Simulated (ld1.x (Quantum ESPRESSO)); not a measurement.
## americium (Am) PAW: all-electron and pseudo phase curves

Am (Z = 95), PAW, made with ld1.x (Quantum ESPRESSO) 7.5 (PW91, fully relativistic). Core [Xe] 4f14, reference 5d10 5f7 6s2 6p6 6d0 7s2 7p0. Waves: 6s (bound): rcut 1.75, rcutus 2.00 bohr; 7s (bound): rcut 1.75, rcutus 2.00 bohr; 6p (bound): rcut 3.15, rcutus 4.84 bohr; 7p (bound, empty): rcut 3.15, rcutus 4.84 bohr; 5d (bound): rcut 1.20, rcutus 1.30 bohr; 6d (bound, empty): rcut 1.20, rcutus 1.30 bohr; 5f (bound): rcut 1.35, rcutus 1.45 bohr; 5f channel at 0.85 Ry: rcut 1.35, rcutus 1.45 bohr. Local part: all-electron potential smoothed inside 2.95 bohr (lloc = -1). Core correction: Bessel-smoothed model core inside 1.10 bohr. Augmentation charge: PSQ, inside the norm-conserving radii.

Open shells are filled in proportion to 2j + 1 (rel_dist='average').

The phase is arctan(r·u′/u) with u = r·R(r), unwrapped; energies in Ry, scanned from -10 to 5 Ry. A pole is an energy at which the radial function vanishes at the test radius. The pseudo phase is shifted by a multiple of π to meet the all-electron one at the reference energy, and phase errors are pseudo minus all-electron; the curves can meet again beyond the range given. Levels narrower than the energy grid can be missing from the lists of poles.

**Question.** For each channel, where are the poles, and over which energies does the pseudopotential scatter like the atom?

**Answer.**

| channel | radius (bohr) | reference energy (Ry) | poles, all-electron | poles, pseudo | unbroken range about the reference energy with phases within 0.05 rad | phase error 1 Ry above the reference energy (rad) |
| --- | --- | --- | --- | --- | --- | --- |
| s | 5.22 | -0.29 | -0.07, 1.90, 4.97 | -0.07, 1.82, 4.16 | below 0.7 | -0.060 |
| p1/2 | 5.22 | -0.10 | 0.33, 2.42 | 0.32, 2.41 | below 1.0 | -0.022 |
| p3/2 | 5.22 | -0.06 | 0.55, 2.83 | 0.52, 2.43 | below 0.9 | -0.051 |
| d3/2 | 5.22 | -0.11 | -0.01, 1.44, 3.95 | -0.01, 1.46, 4.06 | below 2.3 | +0.005 |
| d5/2 | 5.22 | -0.08 | 0.04, 1.52, 4.06 | 0.04, 1.53, 4.16 | below 2.4 | +0.005 |
| f5/2 | 5.22 | -0.23 | 1.17, 3.10 | 1.17, 3.11 | below 4.2 | +0.000 |

The ghost test of this file was not conclusive.

Phases in the s channel:

```csv
E (Ry),all-electron,pseudo
-10.00,1.509,1.509
-9.76,1.509,1.509
-9.52,1.508,1.508
-9.28,1.507,1.507
-9.04,1.506,1.506
-8.80,1.505,1.505
-8.56,1.504,1.504
-8.32,1.503,1.503
-8.08,1.502,1.502
-7.84,1.501,1.501
-7.60,1.500,1.500
-7.36,1.499,1.499
-7.12,1.498,1.498
-6.88,1.496,1.496
-6.64,1.495,1.495
-6.40,1.493,1.493
-6.16,1.492,1.492
-5.92,1.490,1.490
-5.68,1.488,1.488
-5.44,1.486,1.486
-5.20,1.484,1.484
-4.96,1.482,1.482
-4.72,1.480,1.480
-4.48,1.477,1.477
-4.24,1.474,1.474
-4.00,1.471,1.471
-3.76,1.468,1.468
-3.52,1.464,1.464
-3.28,1.460,1.460
-3.04,1.455,1.455
-2.80,1.450,1.450
-2.56,1.443,1.443
-2.32,1.436,1.436
-2.08,1.427,1.427
-1.84,1.416,1.416
-1.60,1.401,1.401
-1.36,1.381,1.381
-1.12,1.353,1.353
-0.88,1.302,1.302
-0.64,1.182,1.182
-0.40,0.312,0.311
-0.16,-1.468,-1.469
0.08,-1.672,-1.673
0.32,-1.805,-1.807
0.56,-2.057,-2.070
0.80,-3.275,-3.373
1.04,-4.338,-4.365
1.28,-4.551,-4.565
1.52,-4.638,-4.649
1.76,-4.689,-4.702
2.00,-4.729,-4.745
2.24,-4.765,-4.790
2.48,-4.807,-4.854
2.72,-4.866,-4.995
2.96,-4.987,-5.896
3.20,-5.457,-7.510
3.44,-7.219,-7.711
3.68,-7.613,-7.782
3.92,-7.720,-7.823
4.16,-7.772,-7.854
4.40,-7.804,-7.883
4.64,-7.828,-7.916
4.88,-7.848,-7.965
```

Timing: the run behind this took 6.5 s on one thread (processor not recorded).
